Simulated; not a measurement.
Q: Isoelectronic series with 10 electrons, all held in the configuration [Ne], which need not be the ground one along the series. Calculated with a radial shooting solver on a logarithmic mesh with Libxc functionals: scalar-relativistic Kohn-Sham, r2SCAN, spin-polarised, spherical densities, finite nucleus; meta-GGA in the generalised Kohn-Sham scheme; Fermi nuclear charge, rms radius of each element as measured or else 0.836 A^(1/3) + 0.57 fm. Total energies (hartree) and orbital eigenvalues (eV):

ion     E (hartree)         2p         2s         1s
Db95+   -24802.3578  -35388.94  -42303.13  -172705.2
Sg96+   -25389.0565  -36171.51  -43436.35  -176974.2
Bh97+   -25987.2375  -36964.47  -44597.92  -181336.7
Hs98+   -26597.4894  -37767.91  -45789.50  -185798.4
Mt99+   -27218.7097  -38581.96  -47008.84  -190346.6
Ds100+  -27852.7451  -39406.67  -48260.53  -195001.0
Rg101+  -28500.4100  -40242.09  -49546.87  -199769.8
Cn102+  -29160.8938  -41088.37  -50866.31  -204643.5
Mc105+  -31227.2875  -43693.15  -55046.33  -219974.4
Lv106+  -31945.4360  -44583.73  -56517.45  -225330.1
Ts107+  -32679.8096  -45485.61  -58032.05  -230823.8
Og108+  -33430.5042  -46398.91  -59590.83  -236455.9

Estimate the row of Fl104+.

A: E (hartree) -30523.6133; 2p -42813.82; 2s -53613.88; 1s -214738.7.

Timing: 13 timed runs behind this needed 0.07 to 0.08 s of wall time each (median 0.08 s), on one thread (processor not recorded).
